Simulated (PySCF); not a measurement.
Compound: C2H8N2OSi2.
SMILES: `CO[SiH2]N[SiH2]C#N`

A linear-response calculation (PySCF, def2-SVPD basis, gas phase, vertical, core orbitals frozen in the response) gave these numbers; the functional is withheld.

Orbital energies (eV): HOMO-3 -9.49, HOMO-2 -9.03, HOMO-1 -8.29, HOMO -7.78, LUMO -1.08, LUMO+1 -0.60, LUMO+2 -0.42.

| state | E (eV) | f | main configurations (H = HOMO, L = LUMO) |
| --- | --- | --- | --- |
| S1 | 5.68 | 0.0023 | H→L (98%) |
| S2 | 6.24 | 0.0006 | H→L+2 (94%) |
| S3 | 6.35 | 0.032 | H→L+1 (97%) |
| S4 | 6.46 | 0.0000 | H-1→L (86%), H-1→L+2 (9%) |
| S5 | 6.89 | 0.0000 | H-3→L (44%), H-1→L+2 (38%) |
| S6 | 6.94 | 0.0010 | H-1→L+2 (47%), H-3→L (31%) |

Triplets (Tamm–Dancoff): T1 5.43 eV, H→L (95%); T2 5.79 eV, H-4→L (36%), H-3→L+1 (34%); T3 6.08 eV, H→L+2 (83%); T4 6.11 eV, H→L+1 (81%).

Vertical ionisation energy by ΔSCF with the same functional: 9.83 eV. Mean static polarisability: 91.4 au.

**Question.** Name the functional.
A. HF
B. PBE
C. wB97X-D
D. B3LYP

**Answer.** D. B3LYP is a global hybrid with 20% exact exchange. In this run −ε(HOMO) = 7.78 eV differs from the ΔSCF value by -2.05 eV, and S1 differs from the orbital gap of 6.70 eV by -1.02 eV. The ratio −ε(HOMO)/IP is 0.79. Small neutral molecules mostly give 0.67 to 0.83 with B3LYP, 0.5 to 0.7 with PBE, 0.89 to 0.99 with wB97X-D; Hartree–Fock can't fall below 1, since the ion's relaxation only lowers the ΔSCF value.

The calculation used TDDFT B3LYP/def2-SVPD, vertical, gas phase, core orbitals frozen in the response (PySCF). One conformer (not necessarily the lowest) at the PBE0-D3(BJ)/def2-SVP geometry, without solvent, vibrations or thermal averaging.

Conformer computed: `[CH3:1][O:2][SiH2:3][NH:4][SiH2:5][C:6]#[N:7]`: C1–O2–Si3–N4 180°, O2–Si3–N4–Si5 -178°, Si3–N4–Si5–C6 180°.

Timing: the TDDFT B3LYP/def2-SVPD run behind this (15 atoms in its input) needed 2.4 min of wall time on one thread (processor not recorded).
